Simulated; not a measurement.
Species: Lr63+. Configuration: [Kr] 4d2 5s2 (not the ground configuration). Method: scalar-relativistic Kohn-Sham, LDA (Slater exchange, Perdew-Wang correlation), spin-unpolarised, spherical densities, finite nucleus; Fermi nuclear charge, rms radius 5.95 fm (estimated from 0.836 A^(1/3) + 0.57 fm); computed with a radial shooting solver on a logarithmic mesh with Libxc functionals.

Unscreened Slater integrals over Kohn-Sham orbitals (hartree). Empty in this configuration: 4f.

| integral | value |
|---|---|
| F0(5s,5s) | 2.1254 |
| F0(5s,4d) | 2.4975 |
| G2(5s,4d) | 0.30315 |
| F0(5s,4p) | 2.4931 |
| G1(5s,4p) | 0.27237 |
| F0(5s,4s) | 2.5307 |
| G0(5s,4s) | 0.19766 |
| F0(5s,4f) | 2.5466 |
| G3(5s,4f) | 0.25995 |
| F0(4d,4d) | 3.4362 |
| F2(4d,4d) | 1.7387 |
| F4(4d,4d) | 1.1865 |
| F0(4d,4p) | 3.4163 |
| F2(4d,4p) | 1.7334 |
| G1(4d,4p) | 2.1438 |
| G3(4d,4p) | 1.3776 |
| F0(4d,4s) | 3.5253 |
| G2(4d,4s) | 1.7437 |
| F0(4d,4f) | 3.5645 |
| F2(4d,4f) | 1.7621 |
| F4(4d,4f) | 1.1400 |
| G1(4d,4f) | 1.6773 |
| G3(4d,4f) | 1.1988 |
| G5(4d,4f) | 0.89396 |
| F0(4p,4p) | 3.4087 |
| F2(4p,4p) | 1.7583 |
| F0(4p,4s) | 3.5131 |
| G1(4p,4s) | 2.3148 |
| F0(4p,4f) | 3.5469 |
| F2(4p,4f) | 1.7707 |
| G2(4p,4f) | 1.3152 |
| G4(4p,4f) | 0.98966 |
| F0(4s,4s) | 3.6344 |
| F0(4s,4f) | 3.6842 |
| G3(4s,4f) | 1.2789 |
| F0(4f,4f) | 3.8047 |
| F2(4f,4f) | 2.0767 |
| F4(4f,4f) | 1.3722 |
| F6(4f,4f) | 1.0098 |

Derived for the open shells (J is the average intra-shell exchange parameter used in DFT+U). 4d: Racah B = F2/49 - 5 F4/441 = 0.02203 hartree, C = 35 F4/441 = 0.09417 hartree, C/B = 4.27, F4/F2 = 0.682, J = (F2 + F4)/14 = 0.2089 hartree.

Time and hardware: the run behind this took 0.11 s of wall time on one thread (processor not recorded).
